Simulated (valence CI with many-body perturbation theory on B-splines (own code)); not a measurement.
Results of a calculation; reference values are marked as such.
# Level structure of Sg23+

Method: configuration interaction combined with many-body perturbation theory (CI+MBPT): five valence electrons over a frozen Dirac-Fock core [Xe] 4f14 5d10, a basis of 7 s, 7 p, 7 d, 7 f, 4 g, 2 h functions for each j, with the one-electron correlation potential Σ1 (screened to all orders), the two-electron term Σ2, the three-electron term Σ3, Breit, model QED; selected single and double excitations, second order for the rest, scaled by the run's own slope (own B-spline code, finite nucleus).

No measured spectrum was set against this ion. As an estimate, terms of the open shell hold to a few per cent of their energy, and close levels can change places; configurations with another count of f electrons can be misplaced by thousands of cm⁻¹. Among the levels kept, up to 1000 cm⁻¹ of a level comes from second order outside the variational space, and about a tenth of that is noise between levels of different J, which matters for small intervals. The start configuration was taken from a lighter ion of the sequence.

Levels 46 to 90 of 209, with energies above the lowest level, (5f5/2^3 6s^2) J=9/2. "Leading %" is the weight of the configuration and term that name the level; weights of strongly mixed levels are sums over their largest components and can fall short. In the jj column 3d3/2^4 stands for four electrons in 3d with j = 3/2.

```csv
No.,Configuration,Term,J,E (eV),Leading %,Second component,Leading jj,g
46,5f4 6s,6F,7/2,17.310,40,21 % 5f4 6s 4F,5f5/2^3 5f7/2 6s (86 %),1.278
47,5f3 6s2,2G°,7/2,17.340,46,39 % 5f3 6s2 2F°,5f5/2 5f7/2^2 6s^2 (54 %),1.045
48,5f4 6s,4I,9/2,17.412,44,13 % 5f4 6s 4G,5f5/2^3 5f7/2 6s (95 %),1.007
49,5f4 6s,6S,5/2,17.558,34,27 % 5f4 6s 4P,5f5/2^3 5f7/2 6s (84 %),1.555
50,5f4 6s,4K,11/2,17.753,49,27 % 5f4 6s 4I,5f5/2^3 5f7/2 6s (90 %),0.901
51,5f4 6s,6D,1/2,17.948,43,42 % 5f4 6s 4P,5f5/2^4 6s (79 %),2.726
52,5f4 6s,4K,17/2,18.059,32,19 % 5f4 6s 2L,5f5/2^3 5f7/2 6s (81 %),1.118
53,5f3 6s2,2F°,7/2,18.166,60,28 % 5f3 6s2 2G°,5f5/2 5f7/2^2 6s^2 (83 %),1.085
54,5f4 6s,4L,13/2,18.456,45,14 % 5f4 6s 2K,5f5/2^3 5f7/2 6s (82 %),0.923
55,5f4 6s,2G,7/2,18.630,30,22 % 5f4 6s 6G,5f5/2^3 5f7/2 6s (75 %),0.956
56,5f3 6s2,2G°,9/2,18.679,61,26 % 5f3 6s2 2H°,5f7/2^3 6s^2 (52 %),1.080
57,5f4 6s,4M,15/2,18.804,40,28 % 5f4 6s 2L,5f5/2^3 5f7/2 6s (89 %),0.949
58,5f4 6s,4F,3/2,18.831,34,33 % 5f4 6s 2D,5f5/2^3 5f7/2 6s (86 %),0.586
59,5f4 6s,4G,11/2,19.070,28,19 % 5f4 6s 6F,5f5/2^3 5f7/2 6s (70 %),1.197
60,5f4 6s,4G,5/2,19.094,42,15 % 5f4 6s 4F,5f5/2^3 5f7/2 6s (86 %),0.899
61,5f3 6s2,2H°,11/2,19.206,53,27 % 5f3 6s2 4G°,5f7/2^3 6s^2 (90 %),1.108
62,5f3 6s2,2D°,3/2,19.215,46,36 % 5f3 6s2 2P°,5f7/2^3 6s^2 (95 %),1.086
63,5f4 6s,2F,5/2,19.315,28,23 % 5f4 6s 4G,5f5/2^3 5f7/2 6s (74 %),1.008
64,5f4 6s,6F,9/2,19.644,36,23 % 5f4 6s 6G,5f5/2^3 5f7/2 6s (56 %),1.300
65,5f4 6s,4F,3/2,19.645,20,16 % 5f4 6s 4P,5f5/2^3 5f7/2 6s (88 %),1.228
66,5f4 6s,4I,9/2,19.993,31,16 % 5f4 6s 2H,5f5/2^3 5f7/2 6s (89 %),0.971
67,5f3 6s2,2D°,5/2,20.053,56,26 % 5f3 6s2 2F°,5f7/2^3 6s^2 (61 %),1.112
68,5f4 6s,2K,13/2,20.730,30,27 % 5f4 6s 6I,5f5/2^2 5f7/2^2 6s (55 %),1.042
69,5f4 6s,6D,3/2,20.767,62,24 % 5f4 6s 4P,5f5/2^3 5f7/2 6s (84 %),1.743
70,5f4 6s,6I,15/2,21.102,43,28 % 5f4 6s 4L,5f5/2^2 5f7/2^2 6s (57 %),1.090
71,5f4 6s,4I,11/2,21.192,31,16 % 5f4 6s 4K,5f5/2^2 5f7/2^2 6s (70 %),1.031
72,5f4 6s,2G,7/2,21.400,25,20 % 5f4 6s 4F,5f5/2^3 5f7/2 6s (87 %),0.992
73,5f4 6s,4F,9/2,21.417,22,21 % 5f4 6s 6G,5f5/2^3 5f7/2 6s (66 %),1.222
74,5f4 6s,6I,17/2,21.578,39,32 % 5f4 6s 4M,5f5/2^2 5f7/2^2 6s (70 %),1.120
75,5f4 6s,6G,11/2,21.598,33,20 % 5f4 6s 6F,5f5/2^2 5f7/2^2 6s (54 %),1.233
76,5f4 6s,6D,7/2,21.646,31,18 % 5f4 6s 4F,5f5/2^3 5f7/2 6s (50 %),1.299
77,5f4 6s,6D,5/2,21.689,48,11 % 5f4 6s 6S,5f5/2^2 5f7/2^2 6s (52 %),1.480
78,5f4 6s,4H,9/2,22.064,28,18 % 5f4 6s 6F,5f5/2^2 5f7/2^2 6s (82 %),1.123
79,5f4 6s,6G,13/2,22.100,39,34 % 5f4 6s 4H,5f5/2^3 5f7/2 6s (54 %),1.230
80,5f4 6s,2G,7/2,22.337,24,20 % 5f4 6s 4G,5f5/2^2 5f7/2^2 6s (78 %),1.048
81,5f4 6s,6F,3/2,22.436,26,20 % 5f4 6s 2D,5f5/2^2 5f7/2^2 6s (81 %),1.055
82,5f4 6s,2D,5/2,22.450,29,24 % 5f4 6s 6F,5f5/2^2 5f7/2^2 6s (76 %),1.062
83,5f4 6s,4P,1/2,22.653,46,16 % 5f4 6s 6D,5f5/2^2 5f7/2^2 6s (73 %),1.758
84,5f4 6s,4I,11/2,22.673,36,16 % 5f4 6s 6F,5f5/2^2 5f7/2^2 6s (78 %),1.108
85,5f4 6s,4I,13/2,22.676,44,28 % 5f4 6s 4L,5f5/2^2 5f7/2^2 6s (88 %),1.003
86,5f4 6s,4F,9/2,22.880,29,17 % 5f4 6s 4H,5f5/2^2 5f7/2^2 6s (78 %),1.138
87,5f4 6s,6S,5/2,23.180,21,20 % 5f4 6s 6D,5f5/2^2 5f7/2^2 6s (67 %),1.451
88,5f4 6s,4M,15/2,23.212,33,23 % 5f4 6s 2K,5f5/2^2 5f7/2^2 6s (96 %),1.015
89,5f4 6s,4D,1/2,23.285,34,34 % 5f4 6s 2P,5f5/2^3 5f7/2 6s (59 %),0.966
90,5f4 6s,4K,11/2,23.374,24,23 % 5f4 6s 4H,5f5/2^3 5f7/2 6s (64 %),1.003
```

Where two levels of one J and parity lie close, their mixing, g and order are uncertain.

Run time: the run behind this took 32 min (wall time) on one thread of Intel Xeon at 2.3 GHz. The host was shared, so the time is rough.
